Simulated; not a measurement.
Reactions of BFH4SeSi, SMILES `B[Se][SiH2]F`.

Isolated molecules relaxed with PBE0-D4/def2-TZVP; ΔE leaves out vibrations. CCSD(T)/CBS adds triple-zeta CCSD(T) − MP2 to the extrapolated MP2 energy (def2 sets, frozen cores). This one scheme is used for every species. DFT in def2-TZVPP. B3LYP here is the variant with VWN-RPA as its local correlation; programs differ in this. For Ge, Se outer-core shells are correlated without core-valence functions, which leaves a few kJ/mol of doubt a bond. Scalar relativity is left out up to krypton. One conformer a species, not always the lowest.

```tsv
reaction	CCSD(T)/CBS(def2) (kcal/mol)
`B[Se][SiH2]F` + `C=CS` → `BSC=C` + `F[SiH2][SeH]`	-5.3
`B[Se][SiH2]F` + `OC(O)F` → `OC(F)O[SiH2]F` + `B[SeH]`	-12.1
`B[Se][SiH2]F` + `N[SiH](O)F` → `O[SiH](F)N[SiH2]F` + `B[SeH]`	-3.9
`B[Se][SiH2]F` + `O[CH2][GeH3]` → `BO[CH2][GeH3]` + `F[SiH2][SeH]`	-15.2
`B[Se][SiH2]F` + `O[SiH2][SiH3]` → `B[SiH](O)[SiH3]` + `F[SiH2][SeH]`	?
`B[Se][SiH2]F` + `[AlH2][SH]` → `F[SiH2][S][AlH2]` + `B[SeH]`	?
`B[Se][SiH2]F` + `OBS` → `F[SiH2]OBS` + `B[SeH]`	?
`B[Se][SiH2]F` + `O[SiH](O)O` → `O[SiH](O)O[SiH2]F` + `B[SeH]`	-16.6
`B[Se][SiH2]F` + `CSC=N` → `BN=CSC` + `F[SiH2][SeH]`	-7.0
`B[Se][SiH2]F` + disilane → `B[Se][SiH2][SiH3]` + `F[SiH3]`	0.3
```

(1) Fill in the missing values. (Estimate.)

Largest T1 diagnostic: 0.015, for `BN=CSC`.

Results:

(1) The program gave: `B[Se][SiH2]F` + `O[SiH2][SiH3]` → `B[SiH](O)[SiH3]` + `F[SiH2][SeH]`: +25.0 kcal/mol; `B[Se][SiH2]F` + `[AlH2][SH]` → `F[SiH2][S][AlH2]` + `B[SeH]`: -3.0 kcal/mol; `B[Se][SiH2]F` + `OBS` → `F[SiH2]OBS` + `B[SeH]`: -11.8 kcal/mol.

Wall-clock times of runs on species here (5 to 11 atoms): PBE0-D4/def2-TZVPP single point (24 runs), 0.55 to 4.2 s each on 2 to 4 threads, plus one NVIDIA H100 GPU for one of the runs; PBE0-D4/def2-TZVP vibrational analysis (18 runs), 7.5 s to 2.7 min each on 2 to 4 threads. They ran on various AMD EPYC, Arm Neoverse and Intel Xeon processors (where recorded). Some hosts and some GPUs were shared with other jobs. The program was a development build.
